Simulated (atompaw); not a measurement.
Ru PAW (atompaw): all-electron and pseudo phase curves

```json
{
 "Element": "ruthenium",
 "Generator": "atompaw 4.2.0.5",
 "Type": "PAW",
 "Functional": "LDA (PW92)",
 "Relativity": "scalar-relativistic",
 "Frozen core": "[Ar] 3d10",
 "Valence charge": "16",
 "Reference configuration": "4s2 4p6 4d7 5s1 5p0",
 "Partial waves": "4s (bound): rc 1.80 bohr; 5s (bound): rc 1.45 bohr; 4p (bound): rc 1.70 bohr; 5p (bound, empty): rc 1.95 bohr; 4d (bound): rc 1.95 bohr; 4d channel at 0.95 Ry: rc 1.95 bohr",
 "Local potential": "bessel scheme, radius 1.90 bohr",
 "Core correction": "smooth core density matched at 1.50 bohr",
 "Augmentation charge": "gaussian compensation charge, radius 1.55 bohr; PAW radius 1.95 bohr; waves and projectors: custom rrkj gramschmidtortho"
}
```

The phase is arctan(r·u′/u) with u = r·R(r), unwrapped; energies in Ry, scanned from -8 to 5 Ry. A pole is an energy at which the radial function vanishes at the test radius. The pseudo phase is shifted by a multiple of π to meet the all-electron one at the reference energy, and phase errors are pseudo minus all-electron; the curves can meet again beyond the range given. Levels narrower than the energy grid can be missing from the lists of poles.

| channel | radius (bohr) | reference energy (Ry) | poles, all-electron | poles, pseudo | unbroken range about the reference energy with phases within 0.05 rad | phase error 1 Ry above the reference energy (rad) |
| --- | --- | --- | --- | --- | --- | --- |
| s | 1.97 | -0.33 | -5.36 | -5.36 | the whole range | -0.001 |
| p | 1.97 | -0.08 | -2.94 | -2.95 | below 2.5 | -0.001 |
| d | 1.97 | -0.40 | 0.90 | 0.90 | the whole range | +0.000 |

Phases in the p channel:

```
E (Ry)  all-electron  pseudo
 -8.00         1.364   1.363
 -7.52         1.354   1.353
 -7.04         1.342   1.341
 -6.56         1.327   1.325
 -6.08         1.307   1.306
 -5.60         1.279   1.278
 -5.12         1.236   1.235
 -4.64         1.156   1.154
 -4.16         0.925   0.923
 -3.68        -0.535  -0.536
 -3.20        -1.460  -1.460
 -2.72        -1.628  -1.629
 -2.24        -1.702  -1.703
 -1.76        -1.751  -1.752
 -1.28        -1.792  -1.792
 -0.80        -1.832  -1.832
 -0.32        -1.875  -1.876
  0.16        -1.928  -1.928
  0.64        -1.996  -1.996
  1.12        -2.090  -2.092
  1.60        -2.234  -2.241
  2.08        -2.473  -2.493
  2.56        -2.877  -2.931
  3.04        -3.425  -3.511
  3.52        -3.880  -3.960
  4.00        -4.155  -4.220
  4.48        -4.318  -4.371
  4.96        -4.421  -4.468
```

Cost: the atompaw run behind this took 4.5 s on one thread (processor not recorded).
